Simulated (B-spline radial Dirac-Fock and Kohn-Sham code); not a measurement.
Ionisation of each subshell: Fm⁴²⁺

System: Fm⁴²⁺, configuration 1s2 2s2 2p6 3s2 3p6 3d10 4s2 4p6 4d10 4f12; nuclear rms radius 5.8852 fm (A = 257).

Input file task.json (cfg lists n, l and occupation; rrms is the nuclear radius in fm):

```json
{"items": [{
  "Z": 100,
  "q": 42,
  "cfg": [[1, 0, 2], [2, 0, 2], [2, 1, 6], [3, 0, 2], [3, 1, 6], [3, 2, 10], [4, 0, 2], [4, 1, 6], [4, 2, 10], [4, 3, 12]],
  "A": 257,
  "rrms": 5.8852,
  "do": ["binding"]
}]}
```

Run with: `python xray_run.py task.json out`

Level of theory: Dirac-Fock (average of configuration) total-energy differences with a finite nucleus, the Breit interaction including its frequency dependence, and self-energy and vacuum-polarisation corrections; a radial atomic solver. No correlation. Energies are counted from the vacuum level.

All terms are in eV, carry their sign (relaxation lowers the binding energy) and add up to the binding energy; ⟨r⟩ is the mean radius of the orbital in the initial state.

```
subshell  −ε (Koopmans)  relaxation    Gaunt  retardation  self-energy  vacuum polarisation  binding energy  ⟨r⟩ (bohr)
       K       144650.7      -89.97  -713.55        69.31      -484.04               137.69        143570.1       0.012
      L1        29399.1      -45.64   -91.85         7.44       -84.29                23.49         29208.3       0.049
      L2        28469.6      -51.93  -153.24        13.48       -11.40                 3.80         28270.3       0.040
      L3        22611.8      -44.22   -92.63        23.14        -8.01                -0.62         22489.4       0.051
      M1         8847.6      -19.19   -19.88         1.75       -20.00                 5.63          8795.9       0.129
      M2         8423.4      -20.83   -32.21         2.33        -3.34                 1.03          8370.4       0.121
      M3         7023.9      -17.10   -19.22         4.99        -2.32                -0.18          6990.1       0.141
      M4         6372.9      -20.59   -14.86         1.58         1.02                -0.21          6339.8       0.121
      M5         6105.2      -19.39   -10.82         1.72         0.37                -0.19          6076.8       0.126
      N1         3463.3       -4.06    -5.75         0.57        -5.78                 1.63          3449.9       0.275
      N2         3265.7       -4.31    -8.96         0.69        -0.94                 0.31          3252.5       0.271
      N3         2863.8       -3.11    -5.16         1.44        -0.67                -0.05          2856.3       0.305
      N4         2554.0       -3.52    -3.59         0.40         0.25                -0.06          2547.5       0.296
      N5         2480.4       -3.16    -2.53         0.45         0.08                -0.05          2475.1       0.306
    N6,7         2072.8       -3.93    -0.87         0.09         0.20                -0.04          2068.3       0.288
```

For the deepest level, K (1s), the Breit terms make up -0.449 % of the binding energy, QED -0.241 % and orbital relaxation -0.063 %.

Spin-orbit splittings: 2p 5780.8 eV, 3p 1380.3 eV, 3d 263.0 eV, 4p 396.2 eV, 4d 72.35 eV.

Going to the tabulated ground configuration of the next ion removes an electron from N6,7 (4f), computed at 2068.3 eV. NIST lists 1940 ± 100 eV as the ionisation energy of this species (theoretical), -128.30 eV from the computed value. Where a p, d or f shell is open in either ion the computed value averages over both j values and all terms, while the table refers to the lowest levels; that difference holds spin-orbit splitting (largest in heavy or highly charged ions), term energies where several electrons share open shells, and correlation, and it can reach 10 % or more.
